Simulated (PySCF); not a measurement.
Compound: C7H9B.
Structure used (PBE0-D3(BJ)/def2-SVP), in Å, numbered top down from 1:
```xyz
17
C7H9B angstrom
B     -1.1954    1.9330   -0.0004
C     -0.1824    0.7751   -0.0476
C      1.1589    1.0811   -0.3596
C      2.1455    0.1039   -0.4254
C      1.7953   -1.2210   -0.1747
C      0.4770   -1.5558    0.1364
C     -0.5231   -0.5835    0.2054
C     -1.9263   -0.9989    0.5439
H     -0.8120    3.0581   -0.2307
H     -2.3642    1.7666    0.2586
H      1.4197    2.1250   -0.5541
H      3.1769    0.3683   -0.6693
H      2.5543   -2.0066   -0.2210
H      0.2210   -2.6011    0.3297
H     -1.9877   -2.0846    0.7011
H     -2.6304   -0.7307   -0.2580
H     -2.2844   -0.5022    1.4581
```

Computed with PySCF at B3LYP/def2-SVPD, non-relativistic, on one gas-phase PBE0-D3(BJ)/def2-SVP geometry that isn't relaxed in the solvent. The solvent is an IEF-PCM continuum (Bondi radii, 1.10 Å for H, scaled by 1.2). Specific hydrogen bonds and non-electrostatic terms are outside this model.

Gas phase at B3LYP/def2-SVPD: HOMO -7.03 eV, LUMO -2.22 eV, dipole 1.60 D.

What does the continuum do to the energy, the frontier levels and the dipole at B3LYP/def2-SVPD in chloroform and methanol?

```
   solvent      ε  E(solvent) − E(gas) (kcal/mol)  polarisation term (kcal/mol)  distortion of the solute (kcal/mol)  HOMO (eV)  LUMO (eV)  dipole (D)
chloroform  4.711                           -1.53                         -1.69                                 0.16      -6.97      -2.21        1.99
  methanol  32.61                           -2.16                         -2.49                                 0.33      -6.98      -2.23        2.16
```

The first energy column is the sum of the next two and covers electrostatics alone. From chloroform to methanol the lowering changes by a factor 1.41, Onsager's factor (ε − 1)/(2ε + 1) by 1.34 and ε itself by 6.9.

Which radius a makes the point-dipole formula ΔE = −[(ε − 1)/(2ε + 1)]·μ²/a³ give the value in methanol, with the gas-phase dipole?

μ = 0.630 au and |ΔE| = 0.00344 Eh give a = 2.01 Å; the farthest nucleus lies 3.34 Å from the centroid of the nuclei, so such a sphere wouldn't even hold the nuclei. The formula assumes a rigid point dipole at the centre of a sphere.

Give the dipole vector in the frame of the coordinates (D, pointing from negative to positive charge), gas and methanol.

Gas (0.75, -1.41, 0.04), solvent (0.98, -1.92, 0.06). Its length changes by +35 % and its direction by less than 1°.

How does the static polarisability (B3LYP/def2-SVPD, frozen core, with the continuum's full static response) change?

```tsv
medium	isotropic (au)	principal values (au)	⟨r²⟩ of the electrons (bohr²)
gas	98.7	59.3, 109.7, 127.2	926.2
chloroform	126.9	73.9, 141.0, 165.9	925.6
methanol	140.2	83.1, 155.0, 182.5	925.4
```

The isotropic value in methanol is 1.42 times the gas-phase one; no cavity-field correction is applied. ⟨r²⟩ is taken about the centre of nuclear charge.

Time: 41 s wall. Hardware: one thread of an Arm Neoverse V2 (shared host). This is the whole response run at B3LYP/def2-SVPD in methanol, SCF included.
